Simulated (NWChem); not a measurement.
```
             SMILES           formula       geometry optimised at
-  ----------------  ----------------  --------------------------
A         BC(F)(F)F            CH2BF3               PBE0/def2-SVP
B  [SiH2](F)[SiH2]O           Si2H5OF  B3LYP/6-31G* (spherical d)
C     [GaH]([I])[I]             GaHI2               PBE0/def2-SVP
D        CN(C)[SiH]  C2H7NSi, singlet               PBE0/def2-SVP
```

Question: Rank by dipole moment, lowest first, as NWChem gives it at OLYP/def2-SVP; def2 core potentials past Kr. Flexible species stand in one conformer each, which need not be the lowest.

Answer: B (0.41 D), C (0.85 D), A (1.37 D), D (2.41 D)
